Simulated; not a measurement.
Computed with an electronic-structure code on PBE0-D4/def2-TZVP structures; ΔE is electronic, products minus reactants. CCSD(T)/CBS adds triple-zeta CCSD(T) − MP2 to the extrapolated MP2 energy (def2 sets, frozen cores). This one scheme is used for every species. Functionals use def2-TZVPP. B3LYP here is the variant with VWN-RPA as its local correlation; programs differ in this. Each species was taken in one conformer, which may not be the lowest.

`F[B]([AlH2])[O][AlH2]` + CH₄ → `C[B](F)[AlH2]` + `[OH][AlH2]`  (formal exchange of groups at a B–O bond)

```csv
level,ΔE (kJ/mol),difference from CCSD(T)/CBS
PBE-D4,152.4,-6.0
r2SCAN0-D4,161.5,3.1
B2PLYP,163.4,5.0
PBE,151.5,-6.9
BLYP,160.6,2.2
B3LYP,162.7,4.3
r2SCANh,160.4,2.0
BHLYP,167.2,8.8
RPA@PBE/def2-TZVPP,157.6,-0.8
CCSD(T)/def2-SVP,175.3,16.9
HF/def2-TZVPP,172.7,14.3
MP2/def2-TZVPP,161.4,3.0
CCSD(T)/def2-TZVPP,160.3,1.9
SCS-MP2/def2-QZVPP,161.8,3.4
HF/CBS(def2),173.4,15.0
MP2/CBS(def2),159.4,1.0
CCSD(T)/CBS,158.4,0
```

Largest T1 diagnostic among the species: 0.014.

At CCSD(T), def2-SVP lies +16.9 kJ/mol from the extrapolated value and def2-TZVPP +1.9 kJ/mol. From BLYP to BHLYP (50 % exact exchange), in def2-TZVPP and without D4, ΔE moves by +6.6 kJ/mol. Leaving LDA and LC-ωPBE aside and taking each functional with its dispersion term where it has one, the values, not all of them listed here, spread over 17.8 kJ/mol, from revPBE-D4 to BHLYP-D4.

CCSD(T)/CBS has its own doubt, a few kJ/mol and more with outer-core shells, so smaller differences from it don't rank the levels.

Wall times of runs on species here (5 to 9 atoms): revPBE-D4/def2-TZVPP single point (4 runs), 0.25 to 3.1 s each; BHLYP-D4/def2-TZVPP single point (4 runs), 0.25 to 4.8 s each; CCSD(T)/def2-QZVPP single point (2 runs), 4.8 to 30 s each; PBE0-D4/def2-TZVP vibrational analysis (4 runs), 1.7 s to 3 min each. They ran on 2 threads of Arm Neoverse V1 or Arm Neoverse V2 (where recorded). Some hosts were shared, and the program was a development build.
